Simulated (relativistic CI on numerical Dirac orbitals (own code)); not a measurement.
## Forbidden lines of Rf47+

Method of calculation: Dirac-Coulomb-Breit CI, orbitals from a KLI potential per configuration, model QED, unscaled Slater integrals (own radial code, finite nucleus).

Configurations in the expansion (outside the closed core [Ar] 3d10): 4s²4p⁶4d¹⁰4f¹¹, 4s²4p⁶4d⁹4f¹², 4s²4p⁶4d¹⁰4f¹⁰5s, 4s²4p⁶4d⁸4f¹³, 4s²4p⁶4d¹⁰4f⁹5s², 4s²4p⁵4d¹⁰4f¹², 4s²4p⁶4d¹⁰4f¹⁰5p, 4s²4p⁶4d¹⁰4f¹⁰5d, 4s²4p⁴4d¹⁰4f¹³, 4s4p⁶4d¹⁰4f¹², 4s²4p⁵4d⁹4f¹³, 4p⁶4d¹⁰4f¹³, 4s4p⁶4d⁹4f¹³, 4s4p⁵4d¹⁰4f¹³, 4s4p⁶4d¹⁰4f¹¹5s, 4p⁶4d¹⁰4f¹²5s. Levels of other configurations are missing.

| λ vac (nm) | Lower | Upper | Type | A (s⁻¹) | E lower (eV) | E upper (eV) |
| --- | --- | --- | --- | --- | --- | --- |
| 27.446 | 4s²4p⁶4d¹⁰4f¹¹ ²G°9/2 [2] | 4s²4p⁶4d¹⁰4f¹¹ ²G°7/2 [24] | M1 | 2.77e+03 | 5.2551 | 50.4289 |
| 31.317 | 4s²4p⁶4d¹⁰4f¹¹ ²G°9/2 [2] | 4s²4p⁶4d¹⁰4f¹¹ ²H°9/2 [22] | M1 | 8.79e+03 | 5.2551 | 44.8454 |
| 31.657 | 4s²4p⁶4d¹⁰4f¹¹ ⁴I°15/2 [1] | 4s²4p⁶4d¹⁰4f¹¹ ²L°17/2 [19] | M1 | 5.80e+03 | 0.0000 | 39.1645 |
| 33.187 | 4s²4p⁶4d¹⁰4f¹¹ ²H°11/2 [3] | 4s²4p⁶4d¹⁰4f¹¹ ²H°9/2 [22] | M1 | 7.96e+03 | 7.4857 | 44.8454 |
| 33.360 | 4s²4p⁶4d¹⁰4f¹¹ ⁴I°15/2 [1] | 4s²4p⁶4d¹⁰4f¹¹ ²I°13/2 [16] | M1 | 8.34e+03 | 0.0000 | 37.1652 |
| 35.327 | 4s²4p⁶4d¹⁰4f¹¹ ²D°5/2 [5] | 4s²4p⁶4d¹⁰4f¹¹ ²G°7/2 [24] | M1 | 4.22e+03 | 15.3324 | 50.4289 |
| 37.697 | 4s²4p⁶4d¹⁰4f¹¹ ²G°9/2 [2] | 4s²4p⁶4d¹⁰4f¹¹ ²I°11/2 [17] | M1 | 2.44e+03 | 5.2551 | 38.1444 |
| 39.299 | 4s²4p⁶4d¹⁰4f¹¹ ⁴I°15/2 [1] | 4s²4p⁶4d¹⁰4f¹¹ ²K°15/2 [12] | M1 | 1.04e+05 | 0.0000 | 31.5489 |
| 39.421 | 4s²4p⁶4d¹⁰4f¹¹ ²F°7/2 [6] | 4s²4p⁶4d¹⁰4f¹¹ ²G°7/2 [24] | M1 | 3.23e+04 | 18.9776 | 50.4289 |
| 40.440 | 4s²4p⁶4d¹⁰4f¹¹ ²H°11/2 [3] | 4s²4p⁶4d¹⁰4f¹¹ ²I°11/2 [17] | M1 | 6.05e+04 | 7.4857 | 38.1444 |
| 41.774 | 4s²4p⁶4d¹⁰4f¹¹ ²H°11/2 [3] | 4s²4p⁶4d¹⁰4f¹¹ ²I°13/2 [16] | M1 | 9.01e+03 | 7.4857 | 37.1652 |
| 43.311 | 4s²4p⁶4d¹⁰4f¹¹ ²G°9/2 [2] | 4s²4p⁶4d¹⁰4f¹¹ ⁴G°9/2 [13] | M1 | 1.22e+04 | 5.2551 | 33.8817 |
| 44.895 | 4s²4p⁶4d¹⁰4f¹¹ ²P°3/2 [4] | 4s²4p⁶4d¹⁰4f¹¹ ²P°1/2 [15] | M1 | 9.59e+04 | 8.6356 | 36.2519 |
| 45.702 | 4s²4p⁶4d¹⁰4f¹¹ ⁴F°7/2 [10] | 4s²4p⁶4d¹⁰4f¹¹ ⁴F°5/2 [26] | M1 | 2.41e+05 | 30.5583 | 57.6869 |
| 46.648 | 4s²4p⁶4d¹⁰4f¹¹ ⁴I°13/2 [7] | 4s²4p⁶4d¹⁰4f¹¹ ⁴I°11/2 [23] | M1 | 3.41e+05 | 23.6802 | 50.2589 |
| 46.971 | 4s²4p⁶4d¹⁰4f¹¹ ²H°11/2 [3] | 4s²4p⁶4d¹⁰4f¹¹ ⁴G°9/2 [13] | M1 | 1.39e+05 | 7.4857 | 33.8817 |
| 47.156 | 4s²4p⁶4d¹⁰4f¹¹ ⁴S°3/2 [11] | 4s²4p⁶4d¹⁰4f¹¹ ⁴F°5/2 [26] | M1 | 1.39e+04 | 31.3944 | 57.6869 |
| 47.481 | 4s²4p⁶4d¹⁰4f¹¹ ²P°3/2 [4] | 4s²4p⁶4d¹⁰4f¹¹ ²D°5/2 [14] | M1 | 6.49e+04 | 8.6356 | 34.7481 |
| 47.930 | 4s²4p⁶4d¹⁰4f¹¹ ²F°7/2 [6] | 4s²4p⁶4d¹⁰4f¹¹ ²H°9/2 [22] | M1 | 9.56e+03 | 18.9776 | 44.8454 |
| 48.999 | 4s²4p⁶4d¹⁰4f¹¹ ²G°9/2 [2] | 4s²4p⁶4d¹⁰4f¹¹ ⁴F°7/2 [10] | M1 | 1.63e+05 | 5.2551 | 30.5583 |
| 49.762 | 4s²4p⁶4d¹⁰4f¹¹ ²H°9/2 [8] | 4s²4p⁶4d¹⁰4f¹¹ ⁴I°9/2 [25] | M1 | 1.54e+05 | 28.6765 | 53.5920 |
| 49.930 | 4s²4p⁶4d¹⁰4f¹¹ ²G°9/2 [2] | 4s²4p⁶4d¹⁰4f¹¹ ⁴G°11/2 [9] | M1 | 2.31e+04 | 5.2551 | 30.0866 |
| 50.693 | 4s²4p⁶4d¹⁰4f¹¹ ²D°5/2 [5] | 4s²4p⁶4d¹⁰4f¹¹ ⁴G°5/2 [21] | M1 | 3.75e+04 | 15.3324 | 39.7903 |
| 50.797 | 4s²4p⁶4d¹⁰4f¹¹ ²D°5/2 [5] | 4s²4p⁶4d¹⁰4f¹¹ ⁴D°7/2 [20] | M1 | 5.48e+04 | 15.3324 | 39.7401 |
| 52.091 | 4s²4p⁶4d¹⁰4f¹¹ ²D°5/2 [5] | 4s²4p⁶4d¹⁰4f¹¹ ⁴D°3/2 [18] | M1 | 1.53e+05 | 15.3324 | 39.1338 |
| 52.358 | 4s²4p⁶4d¹⁰4f¹¹ ⁴I°15/2 [1] | 4s²4p⁶4d¹⁰4f¹¹ ⁴I°13/2 [7] | M1 | 2.17e+05 | 0.0000 | 23.6802 |
| 52.747 | 4s²4p⁶4d¹⁰4f¹¹ ⁴G°11/2 [9] | 4s²4p⁶4d¹⁰4f¹¹ ⁴I°9/2 [25] | M1 | 1.08e+05 | 30.0866 | 53.5920 |
| 52.936 | 4s²4p⁶4d¹⁰4f¹¹ ²G°9/2 [2] | 4s²4p⁶4d¹⁰4f¹¹ ²H°9/2 [8] | M1 | 1.02e+05 | 5.2551 | 28.6765 |
| 54.050 | 4s²4p⁶4d¹⁰4f¹¹ ²D°5/2 [14] | 4s²4p⁶4d¹⁰4f¹¹ ⁴F°5/2 [26] | M1 | 1.49e+04 | 34.7481 | 57.6869 |
| 54.478 | 4s²4p⁶4d¹⁰4f¹¹ ²P°3/2 [4] | 4s²4p⁶4d¹⁰4f¹¹ ⁴S°3/2 [11] | M1 | 1.28e+05 | 8.6356 | 31.3944 |
| 54.858 | 4s²4p⁶4d¹⁰4f¹¹ ²H°11/2 [3] | 4s²4p⁶4d¹⁰4f¹¹ ⁴G°11/2 [9] | M1 | 4.67e+04 | 7.4857 | 30.0866 |
| 56.998 | 4s²4p⁶4d¹⁰4f¹¹ ²H°9/2 [8] | 4s²4p⁶4d¹⁰4f¹¹ ²G°7/2 [24] | M1 | 4.54e+03 | 28.6765 | 50.4289 |
| 57.447 | 4s²4p⁶4d¹⁰4f¹¹ ²H°9/2 [8] | 4s²4p⁶4d¹⁰4f¹¹ ⁴I°11/2 [23] | M1 | 1.18e+04 | 28.6765 | 50.2589 |
| 58.509 | 4s²4p⁶4d¹⁰4f¹¹ ²H°11/2 [3] | 4s²4p⁶4d¹⁰4f¹¹ ²H°9/2 [8] | M1 | 4.38e+04 | 7.4857 | 28.6765 |
| 59.571 | 4s²4p⁶4d¹⁰4f¹¹ ²F°7/2 [6] | 4s²4p⁶4d¹⁰4f¹¹ ⁴G°5/2 [21] | M1 | 1.03e+05 | 18.9776 | 39.7903 |
| 59.715 | 4s²4p⁶4d¹⁰4f¹¹ ²F°7/2 [6] | 4s²4p⁶4d¹⁰4f¹¹ ⁴D°7/2 [20] | M1 | 3.54e+04 | 18.9776 | 39.7401 |
| 61.463 | 4s²4p⁶4d¹⁰4f¹¹ ⁴G°11/2 [9] | 4s²4p⁶4d¹⁰4f¹¹ ⁴I°11/2 [23] | M1 | 2.57e+04 | 30.0866 | 50.2589 |
| 62.396 | 4s²4p⁶4d¹⁰4f¹¹ ⁴F°7/2 [10] | 4s²4p⁶4d¹⁰4f¹¹ ²G°7/2 [24] | M1 | 6.09e+03 | 30.5583 | 50.4289 |
| 66.826 | 4s²4p⁶4d¹⁰4f¹¹ ⁴D°3/2 [18] | 4s²4p⁶4d¹⁰4f¹¹ ⁴F°5/2 [26] | M1 | 1.54e+04 | 39.1338 | 57.6869 |
| 76.559 | 4s²4p⁶4d¹⁰4f¹¹ ²H°11/2 [3] | 4s²4p⁶4d¹⁰4f¹¹ ⁴I°13/2 [7] | M1 | 7.02e+03 | 7.4857 | 23.6802 |
| 77.191 | 4s²4p⁶4d¹⁰4f¹¹ ²D°5/2 [5] | 4s²4p⁶4d¹⁰4f¹¹ ⁴S°3/2 [11] | M1 | 9.02e+03 | 15.3324 | 31.3944 |
| 78.618 | 4s²4p⁶4d¹⁰4f¹¹ ²F°7/2 [6] | 4s²4p⁶4d¹⁰4f¹¹ ²D°5/2 [14] | M1 | 4.93e+03 | 18.9776 | 34.7481 |
| 81.430 | 4s²4p⁶4d¹⁰4f¹¹ ²D°5/2 [5] | 4s²4p⁶4d¹⁰4f¹¹ ⁴F°7/2 [10] | M1 | 5.64e+03 | 15.3324 | 30.5583 |
| 83.188 | 4s²4p⁶4d¹⁰4f¹¹ ²F°7/2 [6] | 4s²4p⁶4d¹⁰4f¹¹ ⁴G°9/2 [13] | M1 | 1.48e+04 | 18.9776 | 33.8817 |
| 193.53 | 4s²4p⁶4d¹⁰4f¹¹ ⁴I°13/2 [7] | 4s²4p⁶4d¹⁰4f¹¹ ⁴G°11/2 [9] | M1 | 1.94e+03 | 23.6802 | 30.0866 |

Terms are leading LS components. Brackets give the number of a level in order of energy, since labels repeat. The list gives strong lines, with weight on those to low levels, among the lowest 200 of 2710 levels, so that lines to higher ones, which can be the strongest, are missing. Levels whose partners in the same complex of configurations lie outside the list can be far off, and so can their lines. Rates are taken at the computed energies, electric ones in the length gauge.

At this charge energies of transitions that change n are usually good to better than 1 %, and those within a shell (Δn = 0) to a few per cent.

LS names give the leading component of a level, which can be under half, so a name can repeat, a term be missing and a line seem to break the LS rules.

Run time: the calculation behind this took 2.9 s (wall time) on one thread (processor not recorded).
